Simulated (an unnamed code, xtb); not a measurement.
One start, two levels: Hf(OH)4 (intended: bonds 4 Hf–O, 4 H–O), all coordinates scaled by 0.88.

```xyz
9

Hf     0.1675    -0.0324    -0.0894
O     -0.0066     0.2948    -1.6923
H     -0.6695     0.7856    -1.8911
O      0.4515     1.3106     0.8156
H     -0.2478     1.5376     1.2401
O     -1.3441    -0.5305     0.3313
H     -1.5021    -1.3277     0.0794
O      1.2822    -1.1678     0.3348
H      1.8687    -0.8703     0.8715
```
Charge 0, spin multiplicity 3.

With GFN2-xTB as run in xtb the first stationary point (minimum) lies 132.3 kcal/mol below the start; the intended bonds are there; point group C2.

### Question
What does PBE0/def2-TZVP with def2 ECPs, unrestricted in the unnamed code give from the same start?

### Answer
The same Hf–O and O–H bonds: the first stationary point (minimum) lies 318.5 kcal/mol below the start; the four Hf···H contacts (not chemical bonds, though within the distance limit at the start and at the GFN2-xTB end) lengthen past that limit; point group C2.
Bond lengths (Å): Hf1–O2 2.148, Hf1–O4 1.925, Hf1–O6 2.148, Hf1–O8 1.925, O2–H3 0.967, O4–H5 0.951, O6–H7 0.967, O8–H9 0.951; angles (°): O2–Hf1–O4 101.8, O2–Hf1–O6 59.8, O2–Hf1–O8 137.3, O4–Hf1–O6 137.3, O4–Hf1–O8 114.3, O6–Hf1–O8 101.9, Hf1–O2–H3 118.6, Hf1–O4–H5 166.9, Hf1–O6–H7 118.6, Hf1–O8–H9 166.7. Spin–orbit coupling is left out, which matters for heavy atoms. The multiplicity was held at 3, so this is an excited state: Hf(OH)4 is a d0 compound with a closed-shell singlet ground state, which was not computed here.
GFN2-xTB: This xTB method has no spin polarisation; the multiplicity only sets the occupations.
PBE0: Another start of this set ends 1.47 kcal/mol lower at this level (same bonds; that end against this one: sorted bond angles differing by up to 10°; H–O–Hf–O torsions 16/70/136° against 67/71/145°; C2).
PBE0: <S²> = 2.01. Bonds are judged by distance (1.2 times the sum of covalent radii, 1.32 for bridging hydrogen, 1.5 where pieces are held stiffly; atoms across a flat four-ring of two O, N, S or halogen bridges, and doubly bridged s-block atoms, are not joined).
